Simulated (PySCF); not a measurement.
PySCF input file for CuH, SMILES [CuH] (connectivity only; charge and spin as stated), neutral, multiplicity 1, ωB97X/def2-TZVPD. Geometry optimised at PBE0-D3(BJ)/def2-TZVPD. The spin state was assumed, not searched.

```python
import numpy as np
from pyscf import gto, scf, dft, lo
from pyscf.data import radii
from pyscf.prop.polarizability import rks as pol

mol = gto.M(
    atom='''
    Cu    0.00000000    0.00000000   -0.04951387
    H     0.00000000    0.00000000    1.43590210
    ''',
    basis='def2-TZVPD',
    charge=0,
    spin=0,
    symmetry=True,
    symmetry_subgroup='C2v',
    max_memory=1600,
    verbose=4,
)
mf = dft.RKS(mol, xc='wb97x').density_fit(auxbasis='def2-universal-jkfit')
mf.grids.level = 3
mf.conv_tol = 1e-10
mf.max_cycle = 100
mf.kernel()
mf.analyze()

# [left out here: the lines that compute and print the populations, bond orders and multipoles]
```

It prints:

```
PySCF version 2.14.0

[INPUT] verbose = 4
[INPUT] num. atoms = 2
[INPUT] num. electrons = 30
[INPUT] charge = 0
[INPUT] spin (= nelec alpha-beta = 2S) = 0
[INPUT] symmetry True subgroup C2v
[INPUT] Mole.unit = angstrom
[INPUT] Symbol           X                Y                Z      unit          X                Y                Z       unit  Magmom
[INPUT]  1 Cu     0.000000000000   0.000000000000  -0.049513870000 AA    0.000000000000   0.000000000000  -0.093567653667 Bohr   0.0
[INPUT]  2 H      0.000000000000   0.000000000000   1.435902100000 AA    0.000000000000   0.000000000000   2.713461710688 Bohr   0.0

nuclear repulsion = 10.3312064947572
point group symmetry = Coov, use subgroup C2v
symmetry origin: [ 0.00000000e+00  0.00000000e+00 -8.18881321e-09]
symmetry axis x: [1. 0. 0.]
symmetry axis y: [0. 1. 0.]
symmetry axis z: [0. 0. 1.]
num. orbitals of irrep A1 = 26
num. orbitals of irrep A2 = 5
num. orbitals of irrep B1 = 13
num. orbitals of irrep B2 = 13
number of shells = 21
number of NR pGTOs = 106
number of NR cGTOs = 57
basis = def2-TZVPD
ecp = {}


[settings echo left out]
init E= -1640.60969956112
HOMO (A1) = -0.180159452757242  LUMO (A1) = -0.0283754538840597  gap/eV = 4.13025
cycle= 1 E= -1640.74900111215  delta_E= -0.139  |g|= 2.22  |ddm|= 1.09
HOMO (A1) = -0.420973365929734  LUMO (A1) = -0.093216497939693  gap/eV = 8.91872
cycle= 2 E= -1639.95390557805  delta_E= 0.795  |g|= 4.02  |ddm|= 1.68
HOMO (A1) = -0.355601512170674  LUMO (A1) = -0.0274512368959217  gap/eV = 8.92942
cycle= 3 E= -1641.11775005836  delta_E= -1.16  |g|= 0.217  |ddm|=    1
HOMO (A1) = -0.331548341659852  LUMO (A1) = -0.00755330950964961  gap/eV = 8.81635
cycle= 4 E= -1641.12282598585  delta_E= -0.00508  |g|= 0.0465  |ddm|= 0.133
HOMO (A1) = -0.334153892466269  LUMO (A1) = -0.00713898517909062  gap/eV = 8.89853
cycle= 5 E= -1641.12310665784  delta_E= -0.000281  |g|= 0.00411  |ddm|= 0.0332
HOMO (A1) = -0.334366778931869  LUMO (A1) = -0.00659020401018484  gap/eV = 8.91925
cycle= 6 E= -1641.1231358423  delta_E= -2.92e-05  |g|= 0.00313  |ddm|= 0.0155
HOMO (A1) = -0.334088010690991  LUMO (A1) = -0.00637161190884861  gap/eV = 8.91762
cycle= 7 E= -1641.12313961355  delta_E= -3.77e-06  |g|= 0.0006  |ddm|= 0.00527
HOMO (A1) = -0.334072918391829  LUMO (A1) = -0.0063970032242846  gap/eV = 8.91652
cycle= 8 E= -1641.12313984281  delta_E= -2.29e-07  |g|= 0.00016  |ddm|= 0.00146
HOMO (A1) = -0.334093936887382  LUMO (A1) = -0.00641059054809912  gap/eV = 8.91672
cycle= 9 E= -1641.12313990538  delta_E= -6.26e-08  |g|= 0.000148  |ddm|= 0.000991
HOMO (A1) = -0.33407578125316  LUMO (A1) = -0.00640662159670669  gap/eV = 8.91633
cycle= 10 E= -1641.12313991609  delta_E= -1.07e-08  |g|= 5.86e-05  |ddm|= 0.000373
HOMO (A1) = -0.334067677765084  LUMO (A1) = -0.00640366056137154  gap/eV = 8.91619
cycle= 11 E= -1641.12313991766  delta_E= -1.57e-09  |g|= 4.22e-06  |ddm|= 0.000169
HOMO (A1) = -0.334067661018577  LUMO (A1) = -0.00640379396738044  gap/eV = 8.91619
cycle= 12 E= -1641.12313991768  delta_E= -1.8e-11  |g|= 5.33e-07  |ddm|= 1.43e-05
HOMO (A1) = -0.334067677003889  LUMO (A1) = -0.00640384101906655  gap/eV = 8.91619
Extra cycle  E= -1641.12313991768  delta_E= -1.82e-12  |g|= 5.55e-07  |ddm|= 1.87e-06
converged SCF energy = -1641.12313991768
**** SCF Summaries ****
Total Energy =                       -1641.123139917679964
Nuclear Repulsion Energy =              10.331206494757156
One-electron Energy =                -2308.287702240628732
Two-electron Energy =                  656.833355828191429
Two-electron Coulomb Energy =          724.400556136665386
DFT Exchange-Correlation Energy =      -67.567200308473971
HOMO-LUMO gap [eV] =                     8.916187125776959
Wave-function symmetry = A1
occupancy for each irrep:     A1   A2   B1   B2
                               8    1    3    3
**** MO energy ****
MO #1 (A1 #1), energy= -322.84659843134 occ= 2
MO #2 (A1 #2), energy= -38.8389762361719 occ= 2
MO #3 (A1 #3), energy= -34.045469453996 occ= 2
MO #4 (B1 #1), energy= -34.0433424044479 occ= 2
MO #5 (B2 #1), energy= -34.0433424044479 occ= 2
MO #6 (A1 #4), energy= -4.3978024539522 occ= 2
MO #7 (A1 #5), energy= -2.89914845798164 occ= 2
MO #8 (B1 #2), energy= -2.89137281094818 occ= 2
MO #9 (B2 #2), energy= -2.89137281094817 occ= 2
MO #10 (A1 #6), energy= -0.435785350898507 occ= 2
MO #11 (B1 #3), energy= -0.39244808778746 occ= 2
MO #12 (B2 #3), energy= -0.392448087787457 occ= 2
MO #13 (A2 #1), energy= -0.38556570727062 occ= 2
MO #14 (A1 #7), energy= -0.385565647132217 occ= 2
MO #15 (A1 #8), energy= -0.334067677003889 occ= 2
MO #16 (A1 #9), energy= -0.00640384101906655 occ= 0
MO #17 (B1 #4), energy= 0.0526318600696882 occ= 0
MO #18 (B2 #4), energy= 0.0526318600696856 occ= 0
MO #19 (A1 #10), energy= 0.122837833337778 occ= 0
MO #20 (A1 #11), energy= 0.15841765529541 occ= 0
MO #21 (A1 #12), energy= 0.22055519507661 occ= 0
MO #22 (B1 #5), energy= 0.223485152993021 occ= 0
MO #23 (B2 #5), energy= 0.223485152993018 occ= 0
MO #24 (B1 #6), energy= 0.249717927524515 occ= 0
MO #25 (B2 #6), energy= 0.249717927524516 occ= 0
MO #26 (A2 #2), energy= 0.257288949300129 occ= 0
MO #27 (A1 #13), energy= 0.257288953444467 occ= 0
MO #28 (A1 #14), energy= 0.357106190975122 occ= 0
MO #29 (B1 #7), energy= 0.411085811228212 occ= 0
MO #30 (B2 #7), energy= 0.411085811228222 occ= 0
MO #31 (A1 #15), energy= 0.522266494608086 occ= 0
MO #32 (A1 #16), energy= 0.572509649325679 occ= 0
MO #33 (B1 #8), energy= 0.968749400247464 occ= 0
MO #34 (B2 #8), energy= 0.968749400247465 occ= 0
MO #35 (A1 #17), energy= 0.991366040447389 occ= 0
MO #36 (A2 #3), energy= 0.991366191548423 occ= 0
MO #37 (A1 #18), energy= 1.13219625422948 occ= 0
MO #38 (B1 #9), energy= 1.83189073671685 occ= 0
MO #39 (B2 #9), energy= 1.83189073671685 occ= 0
MO #40 (A1 #19), energy= 2.01743734918066 occ= 0
MO #41 (B1 #10), energy= 2.30451265417045 occ= 0
MO #42 (B2 #10), energy= 2.30451265417044 occ= 0
MO #43 (A1 #20), energy= 2.41355485346452 occ= 0
MO #44 (A1 #21), energy= 2.74508750566856 occ= 0
MO #45 (A1 #22), energy= 3.25777945887265 occ= 0
MO #46 (A2 #4), energy= 3.77768772377072 occ= 0
MO #47 (A1 #23), energy= 3.77768775742856 occ= 0
MO #48 (B1 #11), energy= 3.78469957673798 occ= 0
MO #49 (B2 #11), energy= 3.78469957673799 occ= 0
MO #50 (A1 #24), energy= 3.91015658837217 occ= 0
MO #51 (A1 #25), energy= 5.89078160532396 occ= 0
MO #52 (A2 #5), energy= 5.89078162843795 occ= 0
MO #53 (B1 #12), energy= 5.89482410608454 occ= 0
MO #54 (B2 #12), energy= 5.89482410608454 occ= 0
MO #55 (B1 #13), energy= 5.89574037103569 occ= 0
MO #56 (B2 #13), energy= 5.8957403710357 occ= 0
MO #57 (A1 #26), energy= 6.01786381026502 occ= 0
 ** Mulliken pop on meta-lowdin orthogonal AOs  **
 ** Mulliken pop  **
pop of  0 Cu 1s           1.99999
pop of  0 Cu 2s           1.99977
pop of  0 Cu 3s           1.99930
pop of  0 Cu 4s           0.87712
pop of  0 Cu 5s           0.00935
pop of  0 Cu 6s           0.00083
pop of  0 Cu 2px          1.99997
pop of  0 Cu 2py          1.99997
pop of  0 Cu 2pz          1.99997
pop of  0 Cu 3px          1.99982
pop of  0 Cu 3py          1.99982
pop of  0 Cu 3pz          1.99973
pop of  0 Cu 4px          0.00098
pop of  0 Cu 4py          0.00098
pop of  0 Cu 4pz          0.01157
pop of  0 Cu 5px          0.00009
pop of  0 Cu 5py          0.00009
pop of  0 Cu 5pz          0.00022
pop of  0 Cu 6px          0.00002
pop of  0 Cu 6py          0.00002
pop of  0 Cu 6pz          0.00046
pop of  0 Cu 3dxy         1.99764
pop of  0 Cu 3dyz         1.99570
pop of  0 Cu 3dz^2        1.88007
pop of  0 Cu 3dxz         1.99570
pop of  0 Cu 3dx2-y2      1.99764
pop of  0 Cu 4dxy         0.00114
pop of  0 Cu 4dyz         0.00168
pop of  0 Cu 4dz^2        0.00175
pop of  0 Cu 4dxz         0.00168
pop of  0 Cu 4dx2-y2      0.00114
pop of  0 Cu 5dxy         0.00122
pop of  0 Cu 5dyz         0.00146
pop of  0 Cu 5dz^2        0.00152
pop of  0 Cu 5dxz         0.00146
pop of  0 Cu 5dx2-y2      0.00122
pop of  0 Cu 6dxy         0.00000
pop of  0 Cu 6dyz         0.00000
pop of  0 Cu 6dz^2        0.00015
pop of  0 Cu 6dxz         0.00000
pop of  0 Cu 6dx2-y2      0.00000
pop of  0 Cu 4f-3         0.00000
pop of  0 Cu 4f-2         0.00001
pop of  0 Cu 4f-1         0.00002
pop of  0 Cu 4f+0         0.00002
pop of  0 Cu 4f+1         0.00002
pop of  0 Cu 4f+2         0.00001
pop of  0 Cu 4f+3         0.00000
pop of  1 H 1s            1.20998
pop of  1 H 2s            0.00228
pop of  1 H 3s            0.00170
pop of  1 H 2px           0.00025
pop of  1 H 2py           0.00025
pop of  1 H 2pz           0.00395
pop of  1 H 3px           0.00001
pop of  1 H 3py           0.00001
pop of  1 H 3pz           0.00027
 [note: PySCF takes these on meta-Lowdin orbitals]
 ** Mulliken atomic charges  **
charge of    0Cu =      0.21871
charge of    1H =     -0.21871
Dipole moment(X, Y, Z, Debye):  0.00000,  0.00000, -3.05519
Mulliken charges [ 0.0053 -0.0053] spin [0. 0.]
lowdin charges [ 0.2356 -0.2356] spin [0. 0.]
meta_lowdin charges [ 0.2187 -0.2187] spin [0. 0.]
IAO charges [ 0.2665 -0.2665] spin [0. 0.]
bond order Cu1-H2: Mayer 1.023, Wiberg (Lowdin) 1.165
dipole / D [ 0.      0.     -3.0552] traceless quadrupole (Buckingham) / D A [[ 0.2332  0.      0.    ]
 [ 0.      0.2332  0.    ]
 [ 0.      0.     -0.4665]]
ESP charges [ 0.3916 -0.3916]
Isotropic polarizability 31.0872144629
Polarizability anisotropy 5.42898831041
```

Self-consistency was reached.

Cost: very roughly 4 core-seconds.
